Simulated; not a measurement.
Starting geometry of a relaxation: BaCl2, start shape: linear.

```xyz
3

Ba     0.0000     0.0000     0.0000
Cl     0.0000     0.0000     3.1764
Cl     0.0000     0.0000    -3.1764
```
Charge 0, spin multiplicity 1.

**Question.** Where does a relaxation with PBE/def2-TZVP with def2 ECPs, restricted take it?

**Answer.** After 6 energy evaluations the energy has fallen by 19.9 kcal/mol and the intended bonds are there, in a shape that is linear. The end point (D∞h): saddle of order 2, 46i, 46i cm⁻¹. The lowest imaginary mode moves mainly Cl2, Cl3, Ba1. The symmetry of the start probably held the run here.
Pushed off the saddle, the structure relaxes by a further 3.16 kcal/mol and now the bonds are those of the previous point, in a shape that is bent, 124° (now against before: Ba–Cl 2.72 against 2.76 Å; sorted bond angles differing by up to 56°). The end point (C2v): minimum.

Final distances Ba1–Cl2 2.718 Å, Ba1–Cl3 2.718 Å; angles at Ba1 124°.

Bonds are judged by distance (1.2 times the sum of covalent radii, 1.32 for bridging hydrogen, 1.5 where pieces are held stiffly; atoms across a flat four-ring of two O, N, S or halogen bridges, and doubly bridged s-block atoms, are not joined).
